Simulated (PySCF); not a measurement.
C3H2F5O, doublet, at a GFN2-xTB geometry; HF/STO-3G in PySCF.

A correct input:

PySCF was given this input:
```python
from pyscf import gto, scf

mol = gto.M(
    atom='''
O    -0.633803   -1.466104   -0.781344
C    -0.378977   -0.560012    0.258408
C    -1.199926    0.695158    0.171487
F    -1.293300    1.317114   -0.996973
F    -2.396021    0.664901    0.768533
C     1.121607   -0.216718    0.165962
F     1.453724    0.338727   -0.992533
F     1.462376    0.645281    1.134795
F     1.874961   -1.302179    0.329288
H    -1.555270   -1.755083   -0.766774
H    -0.546185   -1.001247    1.254381
''',
    basis='sto-3g',
    charge=0,
    spin=1,
    verbose=5,
)

mf = scf.UHF(mol)
mf.kernel()
mf.analyze()
```

It converges to -677.36673 Eh.

Edit:
```diff
 mf = scf.UHF(mol)
-mf.kernel()
-mf.analyze()
+mf.kernel
+print('E =', mf.e_tot)
```

Task: Predict the outcome of the edited job.

Result: mf.kernel was named but not called. No SCF is run; the script ends without an error and prints an energy of 0.

Edit:
```diff
     charge=0,
-    spin=1,
+    spin=3,
 )
```

Task: What does the program do after this edit?

Result: The spin was typed as 3, another state of the same parity. The run ends without an error, but with the wrong result: -676.83842 Eh against -677.36673 Eh for the correct input (331.5 kcal/mol). Signs: electrons (alpha, beta) 38, 35 in place of 37, 36; <S^2> 3.77 in place of 0.76.

Edit:
```diff
     atom='''
-O    -0.633803   -1.466104   -0.781344
-C    -0.378977   -0.560012    0.258408
-C    -1.199926    0.695158    0.171487
-F    -1.293300    1.317114   -0.996973
-F    -2.396021    0.664901    0.768533
-C     1.121607   -0.216718    0.165962
-F     1.453724    0.338727   -0.992533
-F     1.462376    0.645281    1.134795
-F     1.874961   -1.302179    0.329288
-H    -1.555270   -1.755083   -0.766774
-H    -0.546185   -1.001247    1.254381
+O    -0.63380311   -1.46610385   -0.78134352
+C    -0.37897747   -0.56001167    0.25840798
+Cc    -1.19992583    0.69515756    0.17148706
+F    -1.29330026    1.31711404   -0.99697254
+F    -2.39602052    0.66490069    0.76853333
+C     1.12160669   -0.21671759    0.16596184
+F     1.45372352    0.33872686   -0.99253291
+F     1.46237622    0.64528062    1.13479504
+F     1.87496103   -1.30217874    0.32928813
+H    -1.55527008   -1.75508341   -0.76677360
+H    -0.54618542   -1.00124660    1.25438119
 ''',
```

Task: Predict the outcome of the edited job.

Result: The element symbol of atom 3 was typed as Cc. The program stops before any SCF cycle: `RuntimeError: Unsupported atom symbol CC`.
